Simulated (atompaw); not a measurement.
# Pseudopotential generation for francium (Fr): PAW (atompaw), PBE, scalar-relativistic.

atompaw 4.2.0.5 was run on this input:

```
Fr 87
GGA-PBE scalarrelativistic loggrid 2001 logderivrange -2 5 176
7 7 5 4 0 0
7 0 1
7 1 0
0 0 0
c
c
c
c
c
c
v
c
c
c
c
c
v
c
c
c
c
2
3.00 2.75 2.30 1.85
y
0.3
n
y
1.7
n
y
-0.1
n
bloechl sinc
3 0 ultrasoft
PWSCFOUT
UPFDX 0.0125d0 UPFXMIN -7.d0 UPFZMESH 87.d0
END
```

Command:

```bash
atompaw < Fr.input > Fr.log
```

Output (summary file):

```
[... start of the log left out ...]
 Completed calculations for Fr (SC)

 Exchange-correlation type: GGA, Perdew-Burke-Ernzerhof

 Radial integration grid is logarithmic
 r0 =   7.9439872E-05 h =   6.9112689E-03   n =      2001 rmax =   8.0000000E+01

 Scalar relativistic calculation

 SCatom converged in   2 iterations
   nz     =  87.00
   delta  =       5.419322500402E-17

 Valence Electron Orbital energies:
  n  l      occupancy      energy
   7  0      1.0000000E+00 -1.5945477E-01
   7  1      0.0000000E+00 -4.4502018E-02

 Total energy
   Total                    :   -48517.20280015088065
   Valence                  :     -855.74452175875570

 PAW parameters:
       lmax =            2
         rc =    3.0016088881595420
        irc =         1526
   rc_shape =    2.7627068055727597
    rc_vloc =    2.3083021964670469
    rc_core =    1.8502914209230712

iter nodes cp cpmin cpmax 999 0 -9.9132486E+01 -1.0000000E+02 -9.3137598E+00
iter nodes del 999 0 -1008.1738967352868
bsolv iter cp 1000 -99.560761146454681
iter nodes cp cpmin cpmax 1000 0 -9.9560761E+01 -1.0000000E+02 -9.3137598E+00
iter nodes del 1000 0 -1011.7896700379067
terminating projector 1000
```

The run stopped because the iteration for the Blöchl projector did not settle.

The run took about 1.8 min on one core of a shared server CPU.
